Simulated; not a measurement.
Input (B3LYP-D3(BJ)/def2-TZVP):

Input:
```yaml
crystal:
  periodic: [false, false, false]
  atoms:
    - {symbol: F, position_ang: [0.49065338, 0.33242826, -1.27118149]}
    - {symbol: H, position_ang: [0.09685260, 0.12889191, -0.43710122]}
    - {symbol: O, position_ang: [-0.50155706, -0.26962010, 1.09288252]}
    - {symbol: H, position_ang: [-0.39575297, -1.19933885, 1.32351234]}
    - {symbol: H, position_ang: [-0.10452356, 0.23555345, 1.81116217]}
basis:
  gaussian:
    orbitals: def2-TZVP
hamiltonian:
  xc: b3lyp
  dispersion: d3bj
phonons: {temperatures: {t_min: 298.15, t_max: 298.15, t_step: 100}}
```

Output:

```
Functional definition: B3LYP
integrals: 0.01 GiB planned
439 factors; their error is unknown
mean field: 0.14 GiB planned
mean field evaluation 1: about -4810.2772 eV, gradient 6.0e1 eV
mean field evaluation 2: about -4802.9077 eV, gradient 9.1e1 eV
mean field evaluation 4: about -4815.5543 eV, gradient 3.6e0 eV
mean field evaluation 8: about -4815.5707 eV, gradient 2.2e-2 eV
mean field evaluation 16: about -4815.5800 eV, gradient 3.9e-5 eV
mean field -4815.57997211 eV, -176.9692998578 hartree, gradient 3.9e-5 eV, S^2 0.000000; 0 other end points of the search recorded, 0 dependent functions left out
the calculation of the forces begins
reference -4815.58011382 eV, -176.9693050656 hartree; 10, 10 occupied and 70, 70 virtual orbitals, 439 factors
these checks for a lower state are left out or cut short: stability, starts, cluster_reference, orbital_swaps, neighbouring_geometries, increment
integrals: 0.01 GiB planned
439 factors; their error is unknown
mean field: 0.14 GiB planned
mean field -4815.57986286 eV, -176.9692958428 hartree, gradient 9.0e-7 eV, S^2 0.000000; 0 other end points of the search recorded, 0 dependent functions left out
the calculation of the forces begins
reference -4815.58000458 eV, -176.9693010509 hartree; 10, 10 occupied and 70, 70 virtual orbitals, 439 factors
these checks for a lower state are left out or cut short: stability, starts, cluster_reference, orbital_swaps, neighbouring_geometries, increment
integrals: 0.01 GiB planned
439 factors; their error is unknown
mean field: 0.14 GiB planned
mean field evaluation 32: about -4815.5798 eV, gradient 9.0e-7 eV
mean field -4815.57982121 eV, -176.9692943122 hartree, gradient 9.0e-7 eV, S^2 0.000000; 0 other end points of the search recorded, 0 dependent functions left out
the calculation of the forces begins
reference -4815.57996292 eV, -176.9692995198 hartree; 10, 10 occupied and 70, 70 virtual orbitals, 439 factors
these checks for a lower state are left out or cut short: stability, starts, cluster_reference, orbital_swaps, neighbouring_geometries, increment
integrals: 0.01 GiB planned
439 factors; their error is unknown
mean field: 0.14 GiB planned
mean field -4815.57996064 eV, -176.9692994362 hartree, gradient 9.0e-7 eV, S^2 0.000000; 0 other end points of the search recorded, 0 dependent functions left out
the calculation of the forces begins
reference -4815.58010236 eV, -176.9693046445 hartree; 10, 10 occupied and 70, 70 virtual orbitals, 439 factors
these checks for a lower state are left out or cut short: stability, starts, cluster_reference, orbital_swaps, neighbouring_geometries, increment
integrals: 0.01 GiB planned
439 factors; their error is unknown
mean field: 0.14 GiB planned
mean field -4815.57995205 eV, -176.9692991204 hartree, gradient 9.0e-7 eV, S^2 0.000000; 0 other end points of the search recorded, 0 dependent functions left out
the calculation of the forces begins
reference -4815.58009375 eV, -176.9693043278 hartree; 10, 10 occupied and 70, 70 virtual orbitals, 439 factors
these checks for a lower state are left out or cut short: stability, starts, cluster_reference, orbital_swaps, neighbouring_geometries, increment
integrals: 0.01 GiB planned
439 factors; their error is unknown
mean field: 0.14 GiB planned
mean field -4815.57985727 eV, -176.9692956373 hartree, gradient 9.0e-7 eV, S^2 0.000000; 0 other end points of the search recorded, 0 dependent functions left out
the calculation of the forces begins
reference -4815.57999901 eV, -176.9693008464 hartree; 10, 10 occupied and 70, 70 virtual orbitals, 439 factors
these checks for a lower state are left out or cut short: stability, starts, cluster_reference, orbital_swaps, neighbouring_geometries, increment
integrals: 0.01 GiB planned
439 factors; their error is unknown
mean field: 0.14 GiB planned
mean field -4815.57984774 eV, -176.9692952870 hartree, gradient 9.1e-7 eV, S^2 0.000000; 0 other end points of the search recorded, 0 dependent functions left out
the calculation of the forces begins
reference -4815.57998941 eV, -176.9693004936 hartree; 10, 10 occupied and 70, 70 virtual orbitals, 439 factors
these checks for a lower state are left out or cut short: stability, starts, cluster_reference, orbital_swaps, neighbouring_geometries, increment
integrals: 0.01 GiB planned
439 factors; their error is unknown
mean field: 0.14 GiB planned
mean field evaluation 64: about -4815.5709 eV, gradient 9.9e-5 eV
mean field -4815.57995377 eV, -176.9692991836 hartree, gradient 9.0e-7 eV, S^2 0.000000; 0 other end points of the search recorded, 0 dependent functions left out
the calculation of the forces begins
reference -4815.58009548 eV, -176.9693043916 hartree; 10, 10 occupied and 70, 70 virtual orbitals, 439 factors
these checks for a lower state are left out or cut short: stability, starts, cluster_reference, orbital_swaps, neighbouring_geometries, increment
integrals: 0.01 GiB planned
439 factors; their error is unknown
mean field: 0.14 GiB planned
mean field -4815.57995192 eV, -176.9692991158 hartree, gradient 9.0e-7 eV, S^2 0.000000; 0 other end points of the search recorded, 0 dependent functions left out
the calculation of the forces begins
reference -4815.58009363 eV, -176.9693043234 hartree; 10, 10 occupied and 70, 70 virtual orbitals, 439 factors
these checks for a lower state are left out or cut short: stability, starts, cluster_reference, orbital_swaps, neighbouring_geometries, increment
integrals: 0.01 GiB planned
439 factors; their error is unknown
mean field: 0.14 GiB planned
mean field -4815.57984847 eV, -176.9692953142 hartree, gradient 9.1e-7 eV, S^2 0.000000; 0 other end points of the search recorded, 0 dependent functions left out
the calculation of the forces begins
reference -4815.57999036 eV, -176.9693005283 hartree; 10, 10 occupied and 70, 70 virtual orbitals, 439 factors
these checks for a lower state are left out or cut short: stability, starts, cluster_reference, orbital_swaps, neighbouring_geometries, increment
integrals: 0.01 GiB planned
439 factors; their error is unknown
mean field: 0.14 GiB planned
mean field -4815.57986660 eV, -176.9692959802 hartree, gradient 8.9e-7 eV, S^2 0.000000; 0 other end points of the search recorded, 0 dependent functions left out
the calculation of the forces begins
reference -4815.58000814 eV, -176.9693011818 hartree; 10, 10 occupied and 70, 70 virtual orbitals, 439 factors
these checks for a lower state are left out or cut short: stability, starts, cluster_reference, orbital_swaps, neighbouring_geometries, increment
integrals: 0.01 GiB planned
439 factors; their error is unknown
mean field: 0.14 GiB planned
mean field evaluation 96: about -4815.5799 eV, gradient 6.6e-5 eV
mean field -4815.57985078 eV, -176.9692953991 hartree, gradient 9.0e-7 eV, S^2 0.000000; 0 other end points of the search recorded, 0 dependent functions left out
the calculation of the forces begins
reference -4815.57999238 eV, -176.9693006026 hartree; 10, 10 occupied and 70, 70 virtual orbitals, 439 factors
these checks for a lower state are left out or cut short: stability, starts, cluster_reference, orbital_swaps, neighbouring_geometries, increment
integrals: 0.01 GiB planned
439 factors; their error is unknown
mean field: 0.14 GiB planned
mean field -4815.57985499 eV, -176.9692955536 hartree, gradient 9.1e-7 eV, S^2 0.000000; 0 other end points of the search recorded, 0 dependent functions left out
the calculation of the forces begins
reference -4815.57999682 eV, -176.9693007657 hartree; 10, 10 occupied and 70, 70 virtual orbitals, 439 factors
these checks for a lower state are left out or cut short: stability, starts, cluster_reference, orbital_swaps, neighbouring_geometries, increment
integrals: 0.01 GiB planned
439 factors; their error is unknown
mean field: 0.14 GiB planned
mean field -4815.57996470 eV, -176.9692995855 hartree, gradient 9.1e-7 eV, S^2 0.000000; 0 other end points of the search recorded, 0 dependent functions left out
the calculation of the forces begins
reference -4815.58010646 eV, -176.9693047951 hartree; 10, 10 occupied and 70, 70 virtual orbitals, 439 factors
these checks for a lower state are left out or cut short: stability, starts, cluster_reference, orbital_swaps, neighbouring_geometries, increment
integrals: 0.01 GiB planned
439 factors; their error is unknown
mean field: 0.14 GiB planned
mean field -4815.57997040 eV, -176.9692997950 hartree, gradient 9.0e-7 eV, S^2 0.000000; 0 other end points of the search recorded, 0 dependent functions left out
the calculation of the forces begins
reference -4815.58011207 eV, -176.9693050012 hartree; 10, 10 occupied and 70, 70 virtual orbitals, 439 factors
these checks for a lower state are left out or cut short: stability, starts, cluster_reference, orbital_swaps, neighbouring_geometries, increment
integrals: 0.01 GiB planned
439 factors; their error is unknown
mean field: 0.14 GiB planned
mean field -4815.57981459 eV, -176.9692940691 hartree, gradient 9.0e-7 eV, S^2 0.000000; 0 other end points of the search recorded, 0 dependent functions left out
the calculation of the forces begins
reference -4815.57995614 eV, -176.9692992709 hartree; 10, 10 occupied and 70, 70 virtual orbitals, 439 factors
these checks for a lower state are left out or cut short: stability, starts, cluster_reference, orbital_swaps, neighbouring_geometries, increment
integrals: 0.01 GiB planned
439 factors; their error is unknown
mean field: 0.14 GiB planned
mean field evaluation 128: about -4815.5706 eV, gradient 3.5e-1 eV
mean field -4815.57982475 eV, -176.9692944421 hartree, gradient 9.1e-7 eV, S^2 0.000000; 0 other end points of the search recorded, 0 dependent functions left out
the calculation of the forces begins
reference -4815.57996662 eV, -176.9692996561 hartree; 10, 10 occupied and 70, 70 virtual orbitals, 439 factors
these checks for a lower state are left out or cut short: stability, starts, cluster_reference, orbital_swaps, neighbouring_geometries, increment
integrals: 0.01 GiB planned
439 factors; their error is unknown
mean field: 0.14 GiB planned
mean field -4815.57996034 eV, -176.9692994253 hartree, gradient 9.1e-7 eV, S^2 0.000000; 0 other end points of the search recorded, 0 dependent functions left out
the calculation of the forces begins
reference -4815.58010211 eV, -176.9693046351 hartree; 10, 10 occupied and 70, 70 virtual orbitals, 439 factors
these checks for a lower state are left out or cut short: stability, starts, cluster_reference, orbital_swaps, neighbouring_geometries, increment
integrals: 0.01 GiB planned
439 factors; their error is unknown
mean field: 0.14 GiB planned
mean field -4815.57994587 eV, -176.9692988935 hartree, gradient 9.0e-7 eV, S^2 0.000000; 0 other end points of the search recorded, 0 dependent functions left out
the calculation of the forces begins
reference -4815.58008753 eV, -176.9693040993 hartree; 10, 10 occupied and 70, 70 virtual orbitals, 439 factors
Total energy: -4815.62504059 eV, -176.9709560937 hartree
Atom 0 at     0.490653     0.332428    -1.271181 Å, force    -0.000084    -0.000003     0.000058 eV/Å
Atom 1 at     0.096853     0.128892    -0.437101 Å, force     0.000031    -0.000033     0.000079 eV/Å
Atom 2 at    -0.501557    -0.269620     1.092883 Å, force     0.000265    -0.000080     0.000077 eV/Å
Atom 3 at    -0.395753    -1.199339     1.323512 Å, force    -0.000076     0.000204    -0.000058 eV/Å
Atom 4 at    -0.104524     0.235553     1.811162 Å, force    -0.000136    -0.000088    -0.000157 eV/Å
Dipole moment:    -0.042356    -0.289634     0.877533 e Å
Vibrations: 237.38 242.64 271.37 721.30 861.08 1618.39 3639.76 3783.44 3882.59 cm⁻¹, zero-point energy 0.945873 eV
```
